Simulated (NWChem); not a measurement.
Isomers of C$_{2}$H$_{4}$N$_{2}$Si, each optimised at PBE0/def2-SVP with NWChem, gas phase unless a solvent is named. Flexible species stand in one conformer each, which need not be the lowest.  Relative energies count from the lowest isomer at each level and are electronic, without zero-point energy, on those geometries.

A: C1C=N[SiH2]N=1
B: C(#N)/C=N\[SiH3]
C: [SiH2]1C=NC=N1
D: N#C/N=C\[SiH3]

```csv
quantity,A,B,C,D
"relative energy, PBE0/def2-SVP (kcal/mol)",0.0,20.1,11.1,32.8
"relative energy, B3LYP/def2-TZVP (kcal/mol)",0.0,14.8,13.0,30.8
"relative energy, r2SCAN/def2-TZVP (kcal/mol)",0.0,19.7,13.2,34.5
"relative energy, PW6B95/def2-TZVP (kcal/mol)",0.0,18.8,13.0,34.5
"orbital gap (eV), PBE0/def2-SVP",5.43,5.55,5.10,5.31
```
